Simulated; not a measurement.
The input:
Input:
```yaml
crystal:
  periodic: [false, false, false]
  atoms:
    - {symbol: Si, position_ang: [-0.00000000, -0.00000000, -1.08705761]}
    - {symbol: Si, position_ang: [0.00000000, 0.00000000, 1.08705761]}
basis:
  gaussian:
    orbitals: aug-cc-pVDZ
hamiltonian:
  xc: pbe
magnetization: {spin_polarized: true, initial_magnetization: 2}
```

### Question
Predict the total energy from PBE/aug-cc-pVDZ.

### Answer
-578.563698 Ha

### Question
Give the number of basis functions at the level PBE/aug-cc-pVDZ.

### Answer
54

### Question
Predict the <S^2> from PBE/aug-cc-pVDZ.

### Answer
2.008
